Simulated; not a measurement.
Reactions of C$_{3}$H$_{5}$ClF$_{2}$, SMILES `CC(F)C(F)Cl`.

Isolated molecules relaxed with PBE0-D4/def2-TZVP; ΔE leaves out vibrations. CBS: MP2 limit from def2 TZ/QZ plus the TZ coupled-cluster correction, frozen cores. This one scheme is used for every species. Triplets are unrestricted, without spin–orbit coupling. For Br, Ga outer-core shells are correlated without core-valence functions, which leaves a few kJ/mol of doubt a bond. Scalar relativity is left out up to krypton. One conformer a species, not always the lowest.

```
                                                                             reaction  MP2/CBS(def2) (kJ/mol)  CCSD(T)/CBS(def2) (kJ/mol)
                                        `C[C@@H](F)[C@H](F)Cl` + H₂ → `CC(F)CF` + HCl                     -68                         -73
                              `C[C@@H](F)[C@H](F)Cl` → `FCC(F)Cl` + `[CH2]` (triplet)                     467                         454
                                    `C[C@@H](F)[C@H](F)Cl` + HBr → `FC(Cl)Br` + `CCF`                      48                          52
`C[C@@H](F)[C@H](F)Cl` + `[CH3][Ga]([NH2])[OH]` → `C[O][Ga]([CH3])[NH2]` + `FCC(F)Cl`                      86                          80
                                       `C[C@@H](F)[C@H](F)Cl` + H₂ → `FCC(F)Cl` + CH₄                     -46                         -49
                                               `C[C@@H](F)[C@H](F)Cl` → `CC(F)(F)CCl`                     -41                         -40
                                       `C[C@@H](F)[C@H](F)Cl` + H₂ → `CC(F)CCl` + H–F                    -108                        -103
                                         `C[C@@H](F)[C@H](F)Cl` → `CC(F)Cl` + `[CH]F`                     403                         376
                     `C[C@@H](F)[C@H](F)Cl` + `CCF` → `C[C@@H](F)[C@@H](C)F` + `FCCl`                       1                          -1
                                    `C[C@@H](F)[C@H](F)Cl` + H–F → `CC(F)C(F)F` + HCl                       6                          -4
```

Largest T1 diagnostic: 0.018, for `[CH]F`.

Wall times of runs on species here (2 to 14 atoms): PBE0-D4/def2-TZVP relaxation (19 runs), 0.15 to 48 s each on 2 to 4 threads, plus one NVIDIA H100 GPU for one of the runs; PBE0-D4/def2-TZVP vibrational analysis (18 runs), 0.15 s to 4 min each on 2 to 4 threads, plus one NVIDIA H100 GPU for one of the runs. They ran on various AMD EPYC, Arm Neoverse and Intel Xeon processors (where recorded). Some hosts and some GPUs were shared, and the program was a development build.
